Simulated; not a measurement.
The numbers below are computed, except where a source is named.
Exchange energies: the exact (Fock) value of the Kohn-Sham orbitals and density-functional approximations, in hartree. Species: Be3+ 1s1; B2+ [He] 2s1; Rf4+ [Rn] 5f14. Code: a radial shooting solver on a logarithmic mesh with Libxc functionals. Model: non-relativistic Kohn-Sham, LDA (Slater exchange, Perdew-Wang correlation), spin-polarised, spherical densities, point nucleus. Every spin shell is full or empty, so the densities are truly spherical. Functionals are evaluated on that one density, not self-consistently.

\begin{tabular}{lrrr}
functional & Be3+ & B2+ & Rf4+ \\ \hline
exact & -1.23360 & -3.19714 & -527.015 \\
LDA & -1.0586 & -2.7706 & -509.35 \\
B88 & -1.2238 & -3.1884 & -527.39 \\
PW91 & -1.2125 & -3.1673 & -527.29 \\
WC & -1.1846 & -3.0921 & -524.19 \\
AM05 & -1.0982 & -2.8646 & -510.17 \\
SOGGA & -1.1535 & -3.0132 & -518.58 \\
B86b & -1.2205 & -3.1862 & -526.99 \\
G96 & -1.2293 & -3.1944 & -529.64 \\
APBE & -1.2278 & -3.2074 & -528.12 \\
TPSS & -1.2341 & -3.2094 & -524.53 \\
\end{tabular}

Timing: 3 timed runs behind this took 0.04 to 0.31 s of wall time each, on one thread (processor not recorded).
